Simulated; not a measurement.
Hg+, 79 electrons, occupied as [Xe] 4f14 5d10 6s1.

Method: Dirac Kohn-Sham, OLYP, spin-unpolarised, spherical densities, finite nucleus; Fermi nuclear charge, rms radius 5.4648 fm; computed with a radial shooting solver on a logarithmic mesh with Libxc functionals.

Energy parts (eV):
| part | energy |
|---|---|
| total | -535080.39 |
| kinetic | 616810.88 |
| electron-nucleus | -1348796.33 |
| Hartree | 207259.91 |
| exchange-correlation | -10354.85 |

Orbitals (lengths in bohr, moments of r in powers of bohr):
orbital  occ.  eigenvalue (eV)      <r^2>
1s1/2       2        -82997.99  0.0003811
2s1/2       2        -14713.73   0.005741
2p1/2       2        -14122.84   0.004054
2p3/2       4        -12175.74   0.005239
3s1/2       2        -3499.391    0.03725
3p1/2       2        -3232.197    0.03391
3p3/2       4        -2800.749    0.04030
3d3/2       4        -2357.098    0.03083
3d5/2       6        -2264.518    0.03257
4s1/2       2        -776.5323     0.1799
4p1/2       2        -661.7749     0.1831
4p3/2       4        -557.4462     0.2153
4d3/2       4        -369.5230     0.2260
4d5/2       6        -350.0392     0.2373
5s1/2       2        -127.0754     0.9135
4f5/2       6        -107.8537     0.2761
4f7/2       8        -103.6367     0.2839
5p1/2       2         -89.1686      1.067
5p3/2       4         -70.8565      1.291
5d3/2       4         -20.0236      2.398
5d5/2       6         -18.1222      2.612
6s1/2       1         -14.3848      7.316

The highest occupied level is 6s1/2 at -14.385 eV. For comparison, the ionisation energy in NIST's Atomic Spectra Database is 18.757 eV (measured). In exact Kohn-Sham theory the highest level is minus the ionisation energy, but local and semilocal functionals leave it too shallow, through self-interaction and a potential that decays too fast; potentials with the right tail come closer.

Beside tabulated values, note that spin-unpolarised runs miss the spin-polarisation part of the exchange energy of open shells.

Cost: the calculation behind this took 0.21 s on one thread (processor not recorded).
